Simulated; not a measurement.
Two structures of C2H13NOSi2, singlet, reached by relaxing down either side of one saddle point (PBE0-D4/def2-TZVP). Energies are electronic, without zero-point energy. Program: an electronic-structure code. Basis: def2-TZVPP and def2-QZVPP. Cores are frozen in the correlated methods. Extrapolation: Hartree–Fock as exp(−7.88 √X), correlation as X^−2.97. First:

Si1  (-0.332, 1.881, -0.289)
N2  (0.727, 0.512, -0.094)
C3  (1.139, -0.187, -1.301)
C4  (1.807, 0.629, 0.873)
H5  (-1.482, 1.430, -1.112)
H6  (-0.765, 2.304, 1.064)
H7  (0.322, 3.037, -0.971)
H8  (-0.291, -0.782, 0.684)
O9  (-0.749, -1.559, 1.076)
Si10  (-2.239, -1.921, 0.510)
H11  (1.487, -1.194, -1.049)
H12  (0.295, -0.288, -1.986)
H13  (1.952, 0.332, -1.828)
H14  (2.665, 1.191, 0.477)
H15  (1.453, 1.132, 1.775)
H16  (2.158, -0.367, 1.162)
H17  (-2.235, -2.155, -0.965)
H18  (-3.226, -0.835, 0.778)
H19  (-2.686, -3.160, 1.194)
(Å)

Second:

```json
{"atom": "Si1", "x (Å)": "-0.9441", "y (Å)": "0.9477", "z (Å)": "0.2361"}
{"atom": "N2", "x (Å)": "1.1932", "y (Å)": "0.0244", "z (Å)": "0.2620"}
{"atom": "C3", "x (Å)": "1.4985", "y (Å)": "-0.6202", "z (Å)": "-1.0043"}
{"atom": "C4", "x (Å)": "2.1671", "y (Å)": "1.0374", "z (Å)": "0.6223"}
{"atom": "H5", "x (Å)": "-2.3434", "y (Å)": "1.5238", "z (Å)": "0.1941"}
{"atom": "H6", "x (Å)": "-0.4632", "y (Å)": "1.4311", "z (Å)": "1.5599"}
{"atom": "H7", "x (Å)": "-0.3221", "y (Å)": "1.6084", "z (Å)": "-0.9470"}
{"atom": "H8", "x (Å)": "1.1261", "y (Å)": "-0.6758", "z (Å)": "0.9916"}
{"atom": "O9", "x (Å)": "-1.3196", "y (Å)": "-0.6742", "z (Å)": "0.1243"}
{"atom": "Si10", "x (Å)": "-2.7971", "y (Å)": "-1.3747", "z (Å)": "-0.0057"}
{"atom": "H11", "x (Å)": "2.5107", "y (Å)": "-1.0427", "z (Å)": "-1.0287"}
{"atom": "H12", "x (Å)": "0.7717", "y (Å)": "-1.4094", "z (Å)": "-1.1910"}
{"atom": "H13", "x (Å)": "1.4163", "y (Å)": "0.1196", "z (Å)": "-1.8047"}
{"atom": "H14", "x (Å)": "2.1181", "y (Å)": "1.8491", "z (Å)": "-0.1086"}
{"atom": "H15", "x (Å)": "1.9247", "y (Å)": "1.4505", "z (Å)": "1.6019"}
{"atom": "H16", "x (Å)": "3.1936", "y (Å)": "0.6516", "z (Å)": "0.6395"}
{"atom": "H17", "x (Å)": "-3.5139", "y (Å)": "-0.9137", "z (Å)": "-1.2242"}
{"atom": "H18", "x (Å)": "-3.6416", "y (Å)": "-1.0920", "z (Å)": "1.1850"}
{"atom": "H19", "x (Å)": "-2.5749", "y (Å)": "-2.8409", "z (Å)": "-0.1025"}
```

(1) Which bonds change from the first to the second?

(2) Give the saddle point's structure and its height above each. (Judge from chemistry; the value comes from the calculation.)

T1 diagnostic: at most 0.012.

Results:

(1) C₂H₉NSi (CN(C)[SiH3]) + SiH₄O ([OH][SiH3]) → Si₂H₆O ([SiH3][O][SiH3]) + C₂H₇N (CNC); bonds formed: Si1–O9, N2–H8; bonds broken: Si1–N2, H8–O9.

(2) The calculation gives: 16.89 kcal/mol above the first and 28.95 kcal/mol above the second (CCSD(T) at an estimated basis limit (MP2 extrapolated from triple and quadruple zeta, plus CCSD(T) − MP2 in triple zeta)).
```tsv
atom	x (Å)	y (Å)	z (Å)
Si1	-0.5275	1.4363	-0.1118
N2	0.8426	0.2026	-0.1001
C3	1.3536	-0.1203	-1.4294
C4	1.9003	0.5072	0.8608
H5	-1.5343	1.1611	-1.1554
H6	-0.9516	1.8530	1.2369
H7	0.2476	2.6136	-0.6460
H8	0.0515	-0.5584	0.3036
O9	-1.1955	-0.6346	0.6946
Si10	-2.4566	-1.6357	0.6051
H11	2.0746	-0.9377	-1.3605
H12	0.5294	-0.4343	-2.0704
H13	1.8439	0.7463	-1.8807
H14	2.4293	1.4238	0.5832
H15	1.4630	0.6339	1.8519
H16	2.6164	-0.3172	0.8965
H17	-2.6360	-2.2146	-0.7657
H18	-3.7304	-0.9326	0.9452
H19	-2.3203	-2.7924	1.5421
```

The step is the kind of ligand exchange by which a precursor binds to a hydroxyl group, or is hydrolysed, in atomic layer deposition of oxides.

Labels in which every atom is bracketed show which atoms are joined, not bond orders.

For scale, one of the runs: CCSD(T)/def2-TZVPP, 390 basis functions, launched by `dft run in.yaml --threads 4 --pin off --events-out ev --progress --plain --max-ram 41984MiB --backend cuda --devices 0, --max-vram 37GiB`. Time: 2 min of wall clock on 4 CPU threads of an AMD EPYC 7R13 and a share of one NVIDIA H100; the host was shared. Peak host memory: 1.7 GiB.
